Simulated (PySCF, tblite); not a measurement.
Isomers of C4H9ClO2Si, one GFN2-xTB conformer each. Single-point energies are computed at PBE0/pcSseg-1 (PySCF, gas phase, no added dispersion term), electronic only.

```json
{"SMILES": "CC(C)OC(=O)[SiH2]Cl", "GFN2-xTB relative energy (kcal/mol)": "25.5"}
{"SMILES": "ClC[SiH]1OCCCO1", "GFN2-xTB relative energy (kcal/mol)": "0.0"}
{"SMILES": "COCC(=O)[SiH2]CCl", "GFN2-xTB relative energy (kcal/mol)": "88.2"}
{"SMILES": "CO/C=C\\[C@@H](Cl)[SiH2]O", "GFN2-xTB relative energy (kcal/mol)": "48.7"}
{"SMILES": "CCO/C(=C/Cl)O[SiH3]", "GFN2-xTB relative energy (kcal/mol)": "31.8"}
```

Conformers: `[CH3:1][CH:2]([CH3:3])[O:4][C:5](=[O:6])[SiH2:7][Cl:8]` with C1–C2–O4–C5 -155°, C2–O4–C5–O6 1°, O4–C5–Si7–Cl8 59°; `[Cl:1][CH2:2][SiH:3]1[O:4][CH2:5][CH2:6][CH2:7][O:8]1` with Cl1–C2–Si3–O4 -82°, C2–Si3–O4–C5 -145°, Si3–O4–C5–C6 46°, O4–C5–C6–C7 -60°, C5–C6–C7–O8 60°; `[CH3:1][O:2][CH2:3][C:4](=[O:5])[SiH2:6][CH2:7][Cl:8]` with C1–O2–C3–C4 166°, O2–C3–C4–O5 170°, C3–C4–Si6–C7 71°, C4–Si6–C7–Cl8 174°; `[CH3:1][O:2]/[CH:3]=[CH:4]\[C@@H:5]([Cl:6])[SiH2:7][OH:8]` with C1–O2–C3–C4 -170°, C3–C4–C5–Cl6 126°, C4–C5–Si7–O8 -63°, C5–Si7–O8–H -45°; `[CH3:1][CH2:2][O:3]/[C:4](=[CH:5]/[Cl:6])[O:7][SiH3:8]` with C1–C2–O3–C4 180°, C2–O3–C4–C5 0°, O3–C4–O7–Si8 0°.

What does PBE0/pcSseg-1 give for the same structures?

```tsv
SMILES	PBE0/pcSseg-1 E (Eh)	PBE0/pcSseg-1 (kcal/mol)	GFN2-xTB (kcal/mol)	point group
ClC[SiH]1OCCCO1	-1057.36931	0.0	0.0	C1
CC(C)OC(=O)[SiH2]Cl	-1057.35568	8.6	25.5	C1
CO/C=C\[C@@H](Cl)[SiH2]O	-1057.29868	44.3	48.7	C1
CCO/C(=C/Cl)O[SiH3]	-1057.28691	51.7	31.8	Cs
COCC(=O)[SiH2]CCl	-1057.26143	67.7	88.2	C1
```

Both levels put the same isomer lowest; measured from each level's own lowest isomer, the values differ by up to 20.5 kcal/mol (COCC(=O)[SiH2]CCl: 88.2 against 67.7). As drawn, the lowest has an Si–O bond, which the highest lacks; the highest has a C=O bond, which the lowest lacks.

Which frontier levels, dipoles and rotational constants go with these structures?

```csv
SMILES,"HOMO (eV, PBE0/pcSseg-1)",LUMO (eV),dipole (D),"A, B, C (MHz)"
ClC[SiH]1OCCCO1,-7.80,0.75,3.76,"3550, 780.7, 687.1"
CC(C)OC(=O)[SiH2]Cl,-7.73,-0.91,1.83,"2259, 758.6, 684.3"
CO/C=C\[C@@H](Cl)[SiH2]O,-6.60,-0.11,3.19,"2191, 715.7, 607.5"
CCO/C(=C/Cl)O[SiH3],-6.20,0.34,3.87,"1554, 952.4, 599.0"
COCC(=O)[SiH2]CCl,-6.99,-1.55,4.43,"1879, 793.3, 598.7"
```

What happens when harmonic zero-point energies from GFN2-xTB frequencies are added?

```json
{"SMILES": "ClC[SiH]1OCCCO1", "ZPE (kcal/mol)": "80.9", "electronic (kcal/mol)": "0.0", "with ZPE (kcal/mol)": "0.0"}
{"SMILES": "CC(C)OC(=O)[SiH2]Cl", "ZPE (kcal/mol)": "77.6", "electronic (kcal/mol)": "8.6", "with ZPE (kcal/mol)": "5.2"}
{"SMILES": "CO/C=C\\[C@@H](Cl)[SiH2]O", "ZPE (kcal/mol)": "76.0", "electronic (kcal/mol)": "44.3", "with ZPE (kcal/mol)": "39.5"}
{"SMILES": "CCO/C(=C/Cl)O[SiH3]", "ZPE (kcal/mol)": "75.4", "electronic (kcal/mol)": "51.7", "with ZPE (kcal/mol)": "46.3"}
{"SMILES": "COCC(=O)[SiH2]CCl", "ZPE (kcal/mol)": "75.8", "electronic (kcal/mol)": "67.7", "with ZPE (kcal/mol)": "62.6"}
```

The zero-point energies span 5.5 kcal/mol. The order is unchanged.

As an exercise, what shares would exp(−E/RT) give at 2000 K from these electronic energies alone (no entropy, no degeneracies)?

RT = 3.974 kcal/mol: ClC[SiH]1OCCCO1 89.6 %, CC(C)OC(=O)[SiH2]Cl 10.4 %, CO/C=C\[C@@H](Cl)[SiH2]O under 0.1 %, CCO/C(=C/Cl)O[SiH3] under 0.1 %, COCC(=O)[SiH2]CCl under 0.1 %.

Wall times with 17 atoms in the input: PBE0/pcSseg-1 NMR shielding in PySCF (5 runs), 33 to 99 s each. They ran on one thread of various Arm Neoverse and Intel Xeon processors. The times give a sense of scale. The hosts were shared, so the times are rough.
